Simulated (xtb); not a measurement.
C₂F₃O₂, charge -1, singlet, geometry from GFN2-xTB (a state made from the parent by changing its charge). Base run: GFN1-xTB run with xtb.

Input for xtb:
```
$ xtb mol.xyz --gfn 1 --chrg -1 --uhf 0 --json

# file mol.xyz
7

O      1.46064015    -1.26075785     0.19324123
C      1.11662273    -0.10515873     0.01193788
O      1.70559003     0.94756873    -0.16051919
C     -0.52725742     0.05945993    -0.00506733
F     -1.12424353    -0.41863818     1.11869787
F     -0.96678271     1.33724450    -0.11999282
F     -1.11631080    -0.60975015    -1.03237168
```

Each row names what was changed in the base input (with any setting that the change needs).

```json
[
 {"change": "base", "ΔE vs base (eV)": "0.00", "SCF cycles": "10"},
 {"change": "charge = 0; multiplicity = 4", "ΔE vs base (eV)": "17.89", "SCF cycles": "10"},
 {"change": "charge = 1; multiplicity = 1", "ΔE vs base (eV)": "28.99", "SCF cycles": "11"},
 {"change": "charge = -1; multiplicity = 3", "ΔE vs base (eV)": "6.27", "SCF cycles": "12"},
 {"change": "charge = 0; multiplicity = 2", "ΔE vs base (eV)": "10.61", "SCF cycles": "11"},
 {"change": "charge = -2; multiplicity = 2", "ΔE vs base (eV)": "3.59", "SCF cycles": "10"},
 {"change": "charge = -1; multiplicity = 5", "ΔE vs base (eV)": "18.18", "SCF cycles": "10"}
]
```

All states are at the same geometry, so the differences are vertical. In GFN-xTB differences between charges lack an empirical shift and aren't ionisation energies, and spin states lack spin polarisation.
